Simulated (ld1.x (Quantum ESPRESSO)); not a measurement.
## Pseudopotential generation for nickel: TM, LDA (PZ), scalar-relativistic.

The input file (ld1.x (Quantum ESPRESSO) 7.5):

```
&input
   title='Ni', zed=28., rel=1, dft='PZ', iswitch=3,
   config='[Ar] 3d8.5 4s1.5 4p0',
   nld=3, rlderiv=0.90, eminld=-10.0, emaxld=5.0, deld=0.04
 /
 &inputp
   pseudotype=2, tm=.true., lloc=0,
   nlcc=.true., new_core_ps=.true.,
   file_pseudopw='Ni.UPF', file_wfcaegen='ae.wfc', file_wfcncgen='nc.wfc', file_beta='beta', file_chi='chi'
 /
3
3P  2  1   6.00   0.00  0.65  0.65  0.0
3D  3  2   8.50   0.00  0.80  0.80  0.0
3S  1  0   2.00   0.00  0.70  0.70  0.0
 &test
   configts(1)='3s2 3p6 3d8.5 4s1.5 4p0'
 /
```

Command:

```bash
ld1.x < Ni.in > Ni.out
```

Resulting log (shortened: banner, matrices, multipoles, cross overlaps and the repeated all-electron block are left out):

```
Program LD1 v.7.5
     --------------------------- All-electron run ----------------------------

     Ni
     scalar relativistic calculation

     atomic number is 28.00
     dft =PZ   lsd =0 sic =0 latt =0  beta=0.20 tr2=1.0E-14
     Exchange-correlation= PZ
                           (   1   1   0   0   0   0   0)
     mesh =1195 r(mesh) =  98.77016 a.u. xmin = -7.00 dx = 0.01250
     1 Ry =  13.60569312 eV, c = 137.03599908

     n l     nl                  e(Ry)          e(Ha)          e(eV)
     1 0     1S 1( 2.00)      -602.1330      -301.0665     -8192.4373
     2 0     2S 1( 2.00)       -71.7951       -35.8975      -976.8218
     2 1     2P 1( 6.00)       -61.8256       -30.9128      -841.1806
     3 0     3S 1( 2.00)        -7.9229        -3.9615      -107.7970
     3 1     3P 1( 6.00)        -5.0438        -2.5219       -68.6248
     3 2     3D 1( 8.50)        -0.5038        -0.2519        -6.8550
     4 0     4S 1( 1.50)        -0.3877        -0.1939        -5.2750
     4 1     4P 1( 0.00)        -0.0794        -0.0397        -1.0807

     final scf error:  8.6E-15 reached in  25 iterations

     Etot =   -3036.200223 Ry,   -1518.100112 Ha,  -41309.608498 eV

     Ekin =    3077.025274 Ry,    1538.512637 Ha,   41865.061611 eV
     Encl =   -7297.414099 Ry,   -3648.707049 Ha,  -99286.376817 eV
     Eh   =    1305.835796 Ry,     652.917898 Ha,   17766.801116 eV
     Exc  =    -121.647195 Ry,     -60.823598 Ha,   -1655.094407 eV

     normalization and overlap integrals

     s(1S/1S) =  1.000000  <r> =   0.0542  <r2> =    0.0039  r(max) =   0.0353
     s(2S/2S) =  1.000000  <r> =   0.2454  <r2> =    0.0711  r(max) =   0.2055
     s(2P/2P) =  1.000000  <r> =   0.2155  <r2> =    0.0570  r(max) =   0.1641
     s(3S/3S) =  1.000000  <r> =   0.7431  <r2> =    0.6388  r(max) =   0.6410
     s(3P/3P) =  1.000000  <r> =   0.7825  <r2> =    0.7248  r(max) =   0.6491
     s(3D/3D) =  1.000000  <r> =   1.0572  <r2> =    1.5547  r(max) =   0.6331
     s(4S/4S) =  1.000000  <r> =   2.8796  <r2> =    9.7283  r(max) =   2.2655
     s(4P/4P) =  1.000000  <r> =   4.5182  <r2> =   24.9467  r(max) =   3.3377

     ------------------------ End of All-electron run ------------------------

     --------------------- Generating NC pseudopotential ---------------------

      Generating local pot.: lloc=0, matching radius rcloc =   0.7000

      Computing core charge for nlcc:

       r > 0.35 : true rho core
      Core charge pseudized with two Bessel functions
      Integrated core pseudo-charge :   8.87

      Wfc   3P  rcut= 0.649  Using Troullier-Martins method

      Wfc   3D  rcut= 0.793  Using Troullier-Martins method

     ------------------- End of pseudopotential generation -------------------

     Computing logarithmic derivative in   0.90399
     Computing logarithmic derivative in   0.90399
     Computing the partial wave expansion
       no projector for channel:   0
     R is outside the sphere for l=    1 j= 0.00
     R is outside the sphere for l=    2 j= 0.00

     ---------------------- Testing the pseudopotential ----------------------

     Ni
     scalar relativistic calculation

     atomic number is 28.00   valence charge is 18.00
     dft =PZ   lsd =0 sic =0 latt =0  beta=0.20 tr2=1.0E-14
     mesh =1195 r(mesh) =  98.77016 xmin = -7.00 dx = 0.01250

     n l     nl             e AE (Ry)        e PS (Ry)    De AE-PS (Ry)
     1 0     3S   1( 2.00)       -7.92293       -7.92326        0.00032
     2 1     3P   1( 6.00)       -5.04383       -5.04397        0.00014
     3 2     3D   1( 8.50)       -0.50383       -0.50376       -0.00007
     2 0     4S   1( 1.50)       -0.38770       -0.39074        0.00303
     3 1     4P   1( 0.00)       -0.07943       -0.07968        0.00025

     eps = 7.6E-15  iter = 11

     Etot =   -3036.200223 Ry,   -1518.100112 Ha,  -41309.608498 eV
     Etotps =  -380.709627 Ry,    -190.354813 Ha,   -5179.818350 eV

     Ekin =     204.423598 Ry,     102.211799 Ha,    2781.324740 eV
     Encl =    -721.530213 Ry,    -360.765106 Ha,   -9816.918652 eV
     Ehrt =     298.263773 Ry,     149.131886 Ha,    4058.085361 eV
     Ecxc =     -77.442100 Ry,     -38.721050 Ha,   -1053.653449 eV
     (Ecc =     -40.468490 Ry,     -20.234245 Ha,    -550.601858 eV)
     Epseu=     -84.424685 Ry,     -42.212342 Ha,   -1148.656350 eV

     ---------------------- End of pseudopotential test ----------------------
```

ld1.x takes every shell without a wave as core, so the model core holds the 4s electrons as well and exchange and correlation see them twice. This cancels in the reference configuration, but the file is broken for other ones, and its errors say nothing about a proper core correction.

Generation and configuration tests took about 1.5 s on one core of a shared server CPU.
